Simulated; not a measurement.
Dispersion coefficients C6 (hartree bohr^6) between ground-configuration atoms and ions, from the Casimir-Polder integral (3/pi) of alpha_A(iw) alpha_B(iw). All-electron calculation, scalar-relativistic Kohn-Sham, PBE, spin-polarised, spherical densities, finite nucleus; open shells are filled with parallel spins first (spin-orbit coupling, left out, can overturn this in heavy ions); Fermi nuclear charge, rms radius of each element as measured or else 0.836 A^(1/3) + 0.57 fm. Program: a radial shooting solver on a logarithmic mesh with Libxc functionals. Response by self-consistent Sternheimer equations with the Hartree and adiabatic LDA kernel, the relativistic mass of each level held fixed and spin-orbit coupling left out. For heavy and open-shell atoms this level of theory can miss by tens of per cent.

C6       Pt    Au+   Hg2+   Tl3+   Pb4+   Bi5+   At7+   Rn8+
Pt    376.3
Au+   192.5  107.2
Hg2+  128.5  74.86  53.62
Tl3+  93.13  55.96  40.81  31.48
Pb4+  71.14  43.71  32.31  25.18  20.31
Bi5+  56.37  35.23  26.31  20.68  16.79  13.96
At7+  38.16  24.42  18.52  14.74  12.09  10.14  7.471
Rn8+  32.26  20.83  15.88  12.70  10.46  8.804  6.524  5.711

Static polarisabilities (bohr^3): Pt ([Xe] 4f14 5d9 6s1) 39.07, Au+ ([Xe] 4f14 5d10) 14.37, Hg2+ ([Xe] 4f14 5d10) 8.170, Tl3+ ([Xe] 4f14 5d10) 5.369, Pb4+ ([Xe] 4f14 5d10) 3.837, Bi5+ ([Xe] 4f14 5d10) 2.897, At7+ ([Xe] 4f14 5d10) 1.836, Rn8+ ([Xe] 4f14 5d10) 1.516. The combination rule 2 Ca Cb / ((alpha_b/alpha_a) Ca + (alpha_a/alpha_b) Cb) gives 15.04 for Rn8+-Hg2+, against 15.88 from the integral.

Cost: 8 timed runs behind this needed 2 to 2.5 s of wall time each (median 2.1 s), on one thread (processor not recorded).
